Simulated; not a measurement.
Values are calculated unless marked as measured or tabulated.
Problem. The dubnium ion Db85+, configuration [Ar] 4s2 (not the ground configuration). Code: a radial shooting solver on a logarithmic mesh with Libxc functionals. Model: Dirac Kohn-Sham, PBE, spin-unpolarised, spherical densities, finite nucleus; Fermi nuclear charge, rms radius 5.96 fm (estimated from 0.836 A^(1/3) + 0.57 fm). Some entries of the table are withheld. Estimate them.

| orbital | occ. | eigenvalue (eV) | r(max) (bohr) |
|---|---|---|---|
| 1s1/2 | 2 | -169180.4 | 0.006218 |
| 2s1/2 | 2 | -39655.25 | 0.03900 |
| 2p1/2 | 2 | (1) | 0.02646 |
| 2p3/2 | 4 | (2) | 0.03715 |
| 3s1/2 | 2 | -15366.50 | 0.1083 |
| 3p1/2 | 2 | (3) | 0.09880 |
| 3p3/2 | 4 | (4) | 0.1178 |
| 4s1/2 | 2 | -7941.114 | 0.2208 |

Solution. 
(1) 2p1/2 eigenvalue (eV): -38807.67
(2) 2p3/2 eigenvalue (eV): -31140.10
(3) 3p1/2 eigenvalue (eV): -15037.00
(4) 3p3/2 eigenvalue (eV): -12975.59

Cost: the run behind this took 0.06 s of wall time on one thread (processor not recorded).
